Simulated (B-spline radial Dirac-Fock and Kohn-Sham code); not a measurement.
## X-ray lines that fill the L2 vacancy in Cm

System: atomic curium in the configuration 1s2 2s2 2p6 3s2 3p6 3d10 4s2 4p6 4d10 4f14 5s2 5p6 5d10 5f9 6s2 6p6 6d1 (an excited configuration).

Calculated with a radial finite-basis atomic code, using independent-particle rates on relativistic LDA orbitals of the hole state (multipoles up to L = 3, Coulomb Auger matrix elements, transition energies from Dirac-Fock).

```tsv
line	multipole	energy (eV)	width (meV)	share (%)
Lη	E1	17307.5	111	2.11
L2-M3	E2	18806.1	6.14	0.117
Lβ1	E1	19425.8	3960	75.5
Lγ5	E1	21961.4	30.7	0.586
L2-N3	E2	22439.4	1.91	0.0365
Lγ1	E1	22728.5	923	17.6
L2-N6	E2	23164.5	6.48	0.124
L2-O1	E1	23263.2	8.30	0.158
Lγ6	E1	23522.0	192	3.67
L2-P1	E1	23594.0	1.63	0.0312
```

The listed lines hold 99.9 % of the radiative rate. The radiative width is 5.24 eV in the length form and 5.38 eV in the velocity form; the two differ because the transition energies are not eigenvalue differences of the potential that gave the orbitals.
